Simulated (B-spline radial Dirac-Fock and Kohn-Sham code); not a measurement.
# X-ray scattering factor of O⁺

System: O⁺, 1s2 2s2 2p3.

Calculated with a radial finite-basis atomic code, using configuration-average Dirac-Fock orbitals. f₀ is the Fourier transform of the spherical electron density, S the Waller-Hartree incoherent function, and s = sin θ/λ. The electron scattering factor follows from the Mott-Bethe formula f_e = 0.023934 Å⁻¹·(Z − f₀)/s².

```tsv
s (Å⁻¹)	f₀	S	f_e (Å)
0	7.000	0.000	–
0.1	6.483	0.691	3.630
0.12	6.277	0.957	2.864
0.13	6.164	1.098	2.600
0.16	5.800	1.547	2.057
0.18	5.541	1.854	1.817
0.21	5.141	2.311	1.552
0.25	4.612	2.883	1.298
0.29	4.111	3.390	1.107
0.34	3.553	3.917	0.921
0.4	3.000	4.399	0.748
0.46	2.572	4.747	0.614
0.54	2.165	5.065	0.479
0.63	1.869	5.306	0.370
0.73	1.666	5.502	0.284
0.85	1.513	5.694	0.215
0.99	1.386	5.893	0.162
1.16	1.254	6.110	0.120
1.35	1.112	6.320	0.090
1.58	0.944	6.522	0.068
1.84	0.772	6.687	0.051
2.14	0.603	6.812	0.039
2.5	0.446	6.898	0.029
```

f₀ starts at the number of electrons, 7, and has fallen to half at s ≈ 0.35 Å⁻¹. The sum of ⟨r²⟩ over the electrons is 7.485 bohr². For an ion f_e diverges as s goes to zero, because of the net charge.
